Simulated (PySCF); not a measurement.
H$_{2}$O$_{4}$P, charge -1, singlet, geometry from GFN2-xTB (a state made from the parent by changing its charge), with bond 6-4 at 1.6 times its length. Base run: R2SCAN/def2-SVP in PySCF.

The PySCF input:
```python
from pyscf import gto, scf, dft

mol = gto.Mole()
mol.atom = '''
    O    -0.73258577   -0.86330336   -1.09622209
    P    -0.17192391   -0.04474574    0.00845630
    O    -0.95567887    0.42390753    1.17926153
    O     0.57216228    1.30036219   -0.64777800
    O     1.18919144   -0.84194384    0.56114357
    H     0.59519990    2.20900433    0.57666315
    H     1.40758525   -1.34925754   -0.21558233
'''
mol.basis = 'def2-svp'
mol.charge = -1
mol.verbose = 4
mol.build()

mf = dft.RKS(mol)
mf.xc = 'r2scan'
mf.kernel()
mf.analyze()
```

Each row names what was changed in the base input (with any setting that the change needs).

```csv
change,ΔE vs base (µEh),SCF cycles,outcome
base,0.0,13,converged
diis_space = 4,0.0,23,converged
conv_tol = 1e-7,0.0,11,converged
conv_tol_grad = 1e-3,0.0,13,converged
diis = off; damp = 0.6 (with mf.diis_start_cycle = 200; with mf.max_cycle = 150),0.0,28,converged
conv_tol = 1e-12,0.0,20,converged
level_shift = 1.0 (with mf.max_cycle = 100),0.0,88,converged
diis_space = 2,-,50,not converged
level_shift = 0.5 (with mf.max_cycle = 100),0.0,41,converged
diis = off (with mf.max_cycle = 100),-,100,not converged
init_guess = vsap,0.0,13,converged
damp = 0.5; diis_start_cycle = 5,0.0,16,converged
conv_tol = 1e-4,35.6,8,converged
```
